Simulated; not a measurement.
A nudged elastic band was laid between two geometries of GeH₄O (6 atoms, charge 0, multiplicity 1).

These are results of RKS r2SCAN-D4/def2-SVP, not measurements.

```json
{
 "movable images": "5",
 "climbing image": "yes",
 "spring": "5.0 eV/Å²",
 "optimiser": "quadratic models (default)",
 "start path": "through a guess of the saddle point",
 "force threshold": "0.03 eV/Å",
 "iteration limit": "60",
 "end points": "relaxed"
}
```

Initial state:

```xyz
6
Properties=species:S:1:pos:R:3
Ge 0.209 -0.045 0.130
H 0.099 0.051 1.664
H 1.661 0.093 -0.327
O -0.621 1.333 -0.646
H -1.568 1.339 -0.456
H -0.399 -1.378 -0.348
```

Final state:

```xyz
6
Properties=species:S:1:pos:R:3
Ge 0.105 -0.157 -1.082
H 1.011 -0.149 1.426
H 1.573 0.181 1.028
O -0.884 1.333 -0.937
H -1.642 1.246 -0.342
H -0.783 -1.062 -0.076
```

Task: What changes between the two ends?

Result: Bonds broken: Ge1–H2, Ge1–H3. Bonds formed: H2–H3. GeH4O becomes GeH2O + H2.

Task: Give the energies along the band, and the barrier.

Result: The run converged. The highest image is number 3 of 0 to 6, 2.41 eV above the first end and 1.12 eV above the last; the last end lies 1.29 eV above the first. A vibrational analysis at the climbing image gives one clearly imaginary mode, 1183i cm⁻¹: a first-order saddle point. The orbitals stay closed-shell, which can raise the energy where a bond breaks towards radicals; this wasn't checked here.

```
image  path coordinate (Å)  energy (eV)  Ge1–H2 (Å)  Ge1–H3 (Å)  H2–H3 (Å)
    0                 0.00         0.00        1.54        1.53       2.53
    1                 0.46         0.27        1.52        1.52       2.22
    2                 0.93         1.46        1.57        1.50       1.76
    3                 1.39         2.41        1.76        1.56       1.32
    4                 1.84         1.62        1.99        1.80       0.86
    5                 2.28         1.32        2.35        2.25       0.77
    6                 2.72         1.29        2.67        2.59       0.76
```

Task: What is the geometry of the highest image?

Result: 
```xyz
6
Properties=species:S:1:pos:R:3:forces:R:3
Ge 0.303 -0.078 -0.533 0.00 0.00 0.00
H 0.390 -0.057 1.222 0.00 0.00 0.00
H 1.453 0.195 0.482 0.00 0.00 -0.01
O -0.756 1.344 -0.793 0.00 -0.01 0.01
H -1.516 1.336 -0.197 0.00 0.01 -0.01
H -0.494 -1.347 -0.164 0.00 0.00 0.00
```

Task: What are the harmonic wavenumbers there?

Result: 1183i, 301, 532, 620, 644, 690, 910, 984, 1470, 2092, 2117, 3847 cm⁻¹.

Run time: 2.3 min on 1 thread of Arm Neoverse V2, with other jobs on the host, peak memory 0.12 GiB.
